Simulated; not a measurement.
Values are calculated unless marked as measured or tabulated.
Species: the uranium ion U0.5+. Configuration: [Rn] 5f3.5 6d1 7s1 (fractional occupations, a model configuration).

Code: a radial shooting solver on a logarithmic mesh with Libxc functionals. Model: Dirac Kohn-Sham, PBE, spin-unpolarised, spherical densities, finite nucleus; open shells are shared between the two j in proportion to 2j + 1; Fermi nuclear charge, rms radius 5.8571 fm.

Energy parts (eV):
part                       energy
total                  -763680.29
kinetic                 933772.29
electron-nucleus      -1969345.13
Hartree                 284911.39
exchange-correlation    -13018.86

Orbitals (lengths in bohr, moments of r in powers of bohr; <r^-3> diverges for s and p1/2; r(90%) holds 90 % of the orbital's charge):
| orbital | occ. | eigenvalue (eV) | r(90%) | <r^-3> | <1/r> | small-component weight |
|---|---|---|---|---|---|---|
| 1s1/2 | 2 | -115646.1 | 0.0253 | - | 122.4 | 1.27e-01 |
| 2s1/2 | 2 | -21600.45 | 0.0895 | - | 30.96 | 3.00e-02 |
| 2p1/2 | 2 | -20851.32 | 0.0775 | - | 30.95 | 3.02e-02 |
| 2p3/2 | 4 | -17024.62 | 0.0910 | 35330 | 22.79 | 2.55e-02 |
| 3s1/2 | 2 | -5452.835 | 0.217 | - | 11.27 | 1.03e-02 |
| 3p1/2 | 2 | -5107.089 | 0.209 | - | 11.19 | 1.03e-02 |
| 3p3/2 | 4 | -4225.460 | 0.235 | 8763 | 9.030 | 8.89e-03 |
| 3d3/2 | 4 | -3669.433 | 0.210 | 1559 | 8.934 | 8.79e-03 |
| 3d5/2 | 6 | -3490.487 | 0.217 | 1200 | 8.498 | 8.44e-03 |
| 4s1/2 | 2 | -1389.380 | 0.459 | - | 4.831 | 3.73e-03 |
| 4p1/2 | 2 | -1232.599 | 0.462 | - | 4.724 | 3.64e-03 |
| 4p3/2 | 4 | -1002.787 | 0.513 | 2310 | 3.983 | 3.11e-03 |
| 4d3/2 | 4 | -750.8169 | 0.521 | 385.4 | 3.802 | 2.90e-03 |
| 4d5/2 | 6 | -708.5319 | 0.536 | 288.7 | 3.650 | 2.77e-03 |
| 4f5/2 | 6 | -377.4764 | 0.546 | 71.15 | 3.382 | 2.43e-03 |
| 4f7/2 | 8 | -366.4627 | 0.554 | 66.59 | 3.325 | 2.38e-03 |
| 5s1/2 | 2 | -308.6199 | 0.944 | - | 2.141 | 1.20e-03 |
| 5p1/2 | 2 | -247.6578 | 0.990 | - | 2.030 | 1.10e-03 |
| 5p3/2 | 4 | -193.3958 | 1.10 | 543.2 | 1.756 | 9.23e-04 |
| 5d3/2 | 4 | -103.7511 | 1.27 | 74.59 | 1.532 | 7.30e-04 |
| 5d5/2 | 6 | -95.7155 | 1.31 | 55.07 | 1.475 | 6.90e-04 |
| 5f5/2 | 1.5 | -4.7212 | 2.55 | 5.433 | 0.8969 | 2.81e-04 |
| 5f7/2 | 2 | -3.9358 | 2.70 | 4.864 | 0.8657 | 2.65e-04 |
| 6s1/2 | 2 | -48.5620 | 2.11 | - | 0.8972 | 2.87e-04 |
| 6p1/2 | 2 | -31.1470 | 2.40 | - | 0.7906 | 2.26e-04 |
| 6p3/2 | 4 | -22.5239 | 2.77 | 82.11 | 0.6740 | 1.71e-04 |
| 6d3/2 | 0.4 | -4.5606 | 4.98 | 4.598 | 0.4085 | 6.12e-05 |
| 6d5/2 | 0.6 | -4.0884 | 5.31 | 3.133 | 0.3836 | 5.37e-05 |
| 7s1/2 | 1 | -6.2122 | 5.85 | - | 0.3118 | 3.71e-05 |

The highest occupied level is 5f7/2 at -3.936 eV. The density falls to 0.001 e/bohr^3 at r = 4.99 bohr.

Time and hardware: the calculation behind this took 0.33 s of wall time on one thread (processor not recorded).
